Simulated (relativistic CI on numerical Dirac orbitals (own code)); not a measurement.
## Calculated levels, Sg XXXIII

Calculated at this level of theory: Dirac-Coulomb-Breit CI, separate exchange-only KLI orbitals for each configuration, QED by a radiative potential, unscaled Slater integrals (own radial code, finite nucleus).

Configuration list (outside the closed core [Kr] 4d10 4f14): 5s²5p⁶5d⁶, 5s²5p⁶5d⁵5f, 5s²5p⁵5d⁷, 5s²5p⁶5d⁵6s, 5s²5p⁶5d⁵5g, 5s²5p⁵5d⁶5f, 5s5p⁶5d⁷, 5s²5p⁶5d⁴5f6s, 5s²5p⁶5d⁵6p, 5s²5p⁵5d⁶5g, 5s5p⁶5d⁶5f, 5s²5p⁶5d⁴6s6p, 5s²5p⁶5d⁵7s, 5s5p⁶5d⁶6s, 5p⁶5d⁷6p, 5s²5p⁶5d⁴6s², 5s²5p⁶5d³5f6s², 5s²5p⁶5d³5g6s², 5s²5p⁵5d⁴5f6s², 5p⁶5d⁸, 5p⁵5d⁹, 5p⁵5d⁸5f. Double excitations out of closed p, d and f shells are left out; levels of such configurations are missing from the list, as are those of other unlisted configurations, and high levels can miss mixing partners. These lack a partner that the ground configuration has and come out too high: 5s²5p⁵5d⁶5g.

The lowest level is 5s²5p⁶5d⁶ ³F4, with 41 % of that term; Hund's rules for 5s²5p⁶5d⁶ give ⁵D with J = 4, of which the calculation keeps J, while another term leads.

```tsv
No.	Configuration	Term	J	E (cm⁻¹)	%	Next component (%)	Landé g
1	5s²5p⁶5d⁶	³F	4	0	41	28 ⁵D	1.235
2	5s²5p⁶5d⁶	³P	2	19589	37	22 ³D	1.253
3	5s²5p⁶5d⁶	³P	0	70731	56	30 ¹S	
4	5s²5p⁶5d⁶	⁵D	3	197363	59	25 ³F	1.341
5	5s²5p⁶5d⁶	⁵D	4	200176	45	22 ³H	1.188
6	5s²5p⁶5d⁶	⁵D	1	210965	44	30 ³P	1.244
7	5s²5p⁶5d⁶	³G	5	220711	61	38 ³H	1.133
8	5s²5p⁶5d⁶	³H	6	221742	64	35 ¹I	1.105
9	5s²5p⁶5d⁶	³F	2	239013	47	23 ³P	0.992
10	5s²5p⁶5d⁶	³D	3	242719	31	26 ³G	1.062
11	5s²5p⁶5d⁶	³P	0	262307	61	32 ¹S	
12	5s²5p⁶5d⁶	³P	1	276121	69	24 ³D	1.259
13	5s²5p⁶5d⁶	¹G	4	278949	46	23 ³F	1.053
14	5s²5p⁶5d⁶	³D	2	280248	29	23 ³P	1.131
15	5s²5p⁶5d⁶	³F	3	281921	57	35 ¹F	1.066
16	5s²5p⁶5d⁶	⁵D	2	411926	64	24 ³P	1.436
17	5s²5p⁶5d⁶	⁵D	0	420244	64	34 ¹S	
18	5s²5p⁶5d⁶	³H	4	427671	41	35 ³F	1.107
19	5s²5p⁶5d⁶	⁵D	3	433394	33	21 ³D	1.204
20	5s²5p⁶5d⁶	³H	5	438179	61	38 ³G	1.094
21	5s²5p⁶5d⁶	¹I	6	447655	64	35 ³H	1.056
22	5s²5p⁶5d⁶	³F	3	454430	43	36 ³G	0.989
23	5s²5p⁶5d⁶	³D	1	457815	50	39 ³P	0.988
24	5s²5p⁶5d⁶	¹G	4	465698	50	35 ³G	1.044
25	5s²5p⁶5d⁶	³F	2	468697	35	30 ³P	1.050
26	5s²5p⁶5d⁶	³F	2	500927	63	22 ³P	0.912
27	5s²5p⁶5d⁶	³F	4	509086	62	32 ¹G	1.163
28	5s²5p⁶5d⁶	¹D	2	551447	75	10 ³P	1.023
29	5s²5p⁶5d⁶	¹S	0	598189	78	19 ³P	
30	5s²5p⁶5d⁶	³P	1	646887	60	40 ⁵D	1.498
31	5s²5p⁶5d⁶	¹G	4	678191	36	23 ³F	1.037
32	5s²5p⁶5d⁶	³P	2	691236	29	26 ¹D	1.177
33	5s²5p⁶5d⁶	³F	3	695327	37	23 ¹F	1.070
34	5s²5p⁶5d⁶	³P	0	899764	61	25 ¹S	
35	5s²5p⁵5d⁷	⁵G°	6	1380214	62	32 ³H°	1.262
36	5s²5p⁵5d⁷	³G°	5	1396578	42	34 ⁵F°	1.233
37	5s²5p⁵5d⁷	³D°	3	1399934	48	16 ³F°	1.234
38	5s²5p⁵5d⁷	³P°	0	1400961	58	34 ¹S°	
39	5s²5p⁵5d⁷	³F°	4	1422392	21	12 ⁵D°	1.194
40	5s²5p⁵5d⁷	³P°	2	1423580	28	21 ³D°	1.278
41	5s²5p⁶5d⁵5f	³F°	3	1437888	14	12 ³G°	1.150
42	5s²5p⁵5d⁷	³F°	4	1444718	37	17 ⁵D°	1.192
43	5s²5p⁶5d⁵5f	⁵D°	1	1450757	16	16 ³D°	1.177
44	5s²5p⁵5d⁷	³P°	2	1452415	25	21 ¹D°	1.203
45	5s²5p⁶5d⁵5f	³F°	2	1461532	21	13 ³D°	1.042
```

Energies count from the lowest computed level; ° marks odd parity.

The mean weight of the leading LS term, summed over parents, in these 45 levels is 47 %, and that of the leading jj configuration (from the same eigenvectors) 92 %, so jj coupling describes them better and the LS labels are nominal.

At this charge energies of transitions that change n are usually good to better than 1 %, and those within a shell (Δn = 0) to a few per cent. Terms inside the open d or f shell come out 10 to 20 % too wide with unscaled integrals.

LS names give the leading component of a level, which can be under half, so a name can repeat, a term be missing and a line seem to break the LS rules.

Cost: the calculation behind this took 12 s (wall time) on one thread of Intel Xeon 6975P-C (Granite Rapids). The host was shared with other jobs.
